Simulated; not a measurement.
Reactions of CH6FNOSi (`OCN[SiH2]F`).

Isolated molecules relaxed with PBE0-D4/def2-TZVP; ΔE leaves out vibrations. CBS: MP2 limit from def2 TZ/QZ plus the TZ coupled-cluster correction, frozen cores. This one scheme is used for every species, atoms too. DFT in def2-TZVPP. No spin–orbit coupling; open shells (•) take unrestricted orbitals. Spin–orbit coupling would lower the free atoms: a little for C, F, O, Si. Bonds to Br, Ge are less sure, by a few kJ/mol each and by 10 to 20 or more in all where they break to atoms, as the def2 sets lack core-valence functions. Scalar relativity is left out up to krypton. One conformer a species, not always the lowest.

| reaction | PBE-D4 (kJ/mol) | ωB97X-V (kJ/mol) | PBE0-D4 (kJ/mol) | B2PLYP (kJ/mol) |
| --- | --- | --- | --- | --- |
| `OCN[SiH2]F` + `CO[SiH](F)SC` → `CO[SiH](F)S[SiH2]F` + `CNCO` | 19 | 24 | 19 | 28 |
| `OCN[SiH2]F` + H₂ → `CN[SiH2]F` + H₂O | -69 | -71 | -75 | -77 |
| `OCN[SiH2]F` → `N[SiH2]C(O)F` | 155 | 169 | 165 | 177 |
| `OCN[SiH2]F` + `CCO` → `OC[SiH2]F` + `CNCO` | 122 | 128 | 127 | 132 |
| `OCN[SiH2]F` + `N[SiH2]N` → `N[SiH2]NCO` + `N[SiH2]F` | 0 | 0 | 0 | 0 |
| `OCN[SiH2]F` → `CO[SiH](N)F` | -140 | -151 | -147 | -157 |
| `OCN[SiH2]F` + `[GeH3][Br]` → `OCN[SiH2]Br` + `[F][GeH3]` | 74 | 78 | 78 | 82 |
| `OCN[SiH2]F` + `OBC(F)[SiH3]` → `F[SiH2]C(F)[SiH3]` + `OBNCO` | -23 | -18 | -21 | -20 |
| `OCN[SiH2]F` + H₂O → `OCN[SiH2]O` + H–F | 47 | 49 | 47 | 51 |
| `OCN[SiH2]F` → C• + F• + 6 H• + N• + O• + Si• | 4128 | 4081 | 4039 | 4022 |

Give the CCSD(T)/CBS values in the same order. (Estimate.)

The calculation gave: 25, -80, 179, 133, 0, -157, 81, -19, 48, 4076 kJ/mol.

Largest T1 diagnostic: 0.013, for `OBC(F)[SiH3]`.

Wall times of runs on species here (2 to 13 atoms): PBE-D4/def2-TZVPP single point (22 runs), 0.1 to 5.5 s each on 2 to 4 threads, plus one NVIDIA H100 GPU for 2 of the runs; PBE0-D4/def2-TZVP vibrational analysis (13 runs), 0.15 s to 4.8 min each on 2 to 4 threads. They ran on various AMD EPYC and Arm Neoverse processors (where recorded). Some hosts and some GPUs were shared, so the times are rough. The program was a development build.
